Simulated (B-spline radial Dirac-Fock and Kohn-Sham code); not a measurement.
**Relativistic shifts of the levels of At⁶⁺**

System: At⁶⁺, 1s2 2s2 2p6 3s2 3p6 3d10 4s2 4p6 4d10 4f14 5s2 5p6 5d10 6s1.

Both columns are ΔSCF binding energies of the configuration average from a radial B-spline solver: non-relativistic Hartree-Fock with a point nucleus, and Dirac-Fock with a finite nucleus and the Coulomb interaction alone, averaged over the two j levels with weights 2j+1.

```
shell  Hartree-Fock (eV)  Dirac-Fock (eV)  shift (eV)  shift (%)
   1s            85774.8          96360.5   +10585.74     +12.34
   2s            14767.0          17643.5    +2876.49     +19.48
   2p            14220.2          15199.4     +979.21      +6.89
   3s             3687.5           4416.5     +729.02     +19.77
   3p             3425.5           3702.9     +277.41      +8.10
   3d             2941.5           2916.7      -24.74      -0.84
   4s              940.2           1130.2     +190.00     +20.21
   4p              822.3            890.5      +68.22      +8.30
   4d              605.2            596.4       -8.81      -1.46
   4f              306.8            282.9      -23.94      -7.80
   5p              195.3            207.0      +11.66      +5.97
   5d              120.0            116.7       -3.32      -2.76
   6s              76.71            85.23       +8.51     +11.10
```

Relativity binds 1s, 2s, 2p, 3s, 3p, 4s, 4p, 5p, 6s more strongly, among those listed most of all 4s in relative terms, and 3d, 4d, 4f, 5d more weakly, because the contracted s and p shells screen the nucleus better.

Values without a named source are computed, but for edge energies of neutral atoms, which are taken from tables.
